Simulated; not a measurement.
All-electron atom: Fl in [Rn] 5f14 6d9.5 7s2 7p2 6f0.5 (fractional occupations, a model configuration).

All-electron calculation, Dirac Kohn-Sham, PBE, spin-unpolarised, spherical densities, point nucleus; open shells fill j = l - 1/2 first. Program: a radial shooting solver on a logarithmic mesh with Libxc functionals.

Energy parts (eV):
part                       energy
total                 -1359516.35
kinetic                2048136.19
electron-nucleus      -3867170.76
Hartree                 479487.23
exchange-correlation    -19969.01

Orbitals (lengths in bohr, moments of r in powers of bohr):
1s1/2: occ. 2; eigenvalue (eV) -202978.8; <1/r> 203.5; small-component weight 2.20e-01
2s1/2: occ. 2; eigenvalue (eV) -41642.21; <1/r> 54.77; small-component weight 5.45e-02
2p1/2: occ. 2; eigenvalue (eV) -40316.92; <1/r> 54.23; small-component weight 5.46e-02
2p3/2: occ. 4; eigenvalue (eV) -28209.39; <1/r> 29.37; small-component weight 4.03e-02
3s1/2: occ. 2; eigenvalue (eV) -11195.12; <1/r> 18.86; small-component weight 1.91e-02
3p1/2: occ. 2; eigenvalue (eV) -10617.51; <1/r> 18.62; small-component weight 1.90e-02
3p3/2: occ. 4; eigenvalue (eV) -7677.623; <1/r> 12.00; small-component weight 1.48e-02
3d3/2: occ. 4; eigenvalue (eV) -6891.343; <1/r> 11.90; small-component weight 1.47e-02
3d5/2: occ. 6; eigenvalue (eV) -6405.942; <1/r> 10.98; small-component weight 1.38e-02
4s1/2: occ. 2; eigenvalue (eV) -3228.371; <1/r> 7.927; small-component weight 7.46e-03
4p1/2: occ. 2; eigenvalue (eV) -2958.044; <1/r> 7.762; small-component weight 7.34e-03
4p3/2: occ. 4; eigenvalue (eV) -2115.459; <1/r> 5.521; small-component weight 5.71e-03
4d3/2: occ. 4; eigenvalue (eV) -1731.533; <1/r> 5.353; small-component weight 5.47e-03
4d5/2: occ. 6; eigenvalue (eV) -1599.619; <1/r> 5.025; small-component weight 5.15e-03
4f5/2: occ. 6; eigenvalue (eV) -1096.481; <1/r> 4.815; small-component weight 4.79e-03
4f7/2: occ. 8; eigenvalue (eV) -1057.449; <1/r> 4.693; small-component weight 4.66e-03
5s1/2: occ. 2; eigenvalue (eV) -855.6389; <1/r> 3.640; small-component weight 2.85e-03
5p1/2: occ. 2; eigenvalue (eV) -736.7094; <1/r> 3.506; small-component weight 2.73e-03
5p3/2: occ. 4; eigenvalue (eV) -492.5525; <1/r> 2.641; small-component weight 2.06e-03
5d3/2: occ. 4; eigenvalue (eV) -329.9322; <1/r> 2.441; small-component weight 1.82e-03
5d5/2: occ. 6; eigenvalue (eV) -296.1719; <1/r> 2.305; small-component weight 1.69e-03
6s1/2: occ. 2; eigenvalue (eV) -165.5623; <1/r> 1.627; small-component weight 8.77e-04
6p1/2: occ. 2; eigenvalue (eV) -122.3483; <1/r> 1.504; small-component weight 7.72e-04
5f5/2: occ. 6; eigenvalue (eV) -103.3245; <1/r> 1.948; small-component weight 1.26e-03
5f7/2: occ. 8; eigenvalue (eV) -95.9647; <1/r> 1.897; small-component weight 1.21e-03
6p3/2: occ. 4; eigenvalue (eV) -69.1833; <1/r> 1.133; small-component weight 5.10e-04
6d3/2: occ. 4; eigenvalue (eV) -21.7306; <1/r> 0.8790; small-component weight 3.13e-04
7s1/2: occ. 2; eigenvalue (eV) -17.6275; <1/r> 0.6067; small-component weight 1.49e-04
6d5/2: occ. 5.5; eigenvalue (eV) -17.3786; <1/r> 0.8128; small-component weight 2.71e-04
7p1/2: occ. 2; eigenvalue (eV) -8.5681; <1/r> 0.4862; small-component weight 9.36e-05
6f5/2: occ. 0.5; eigenvalue (eV) -0.2832; <1/r> 0.03967; small-component weight 3.51e-07

The highest occupied level is 6f5/2 at -0.283 eV. The density falls to 0.001 e/bohr^3 at r = 4.30 bohr. Summed over all electrons, <r^2> = 464.9 bohr^2, which gives a Langevin (diamagnetic) susceptibility term of -368 x 10^-6 cm^3/mol.

Empty levels of this run are not shown, since the potential may be unsettled where no density lies.

Timing: the run behind this took 1 s (wall time) on one thread of Arm Neoverse N1. The host was shared with other jobs, which can slow a run.
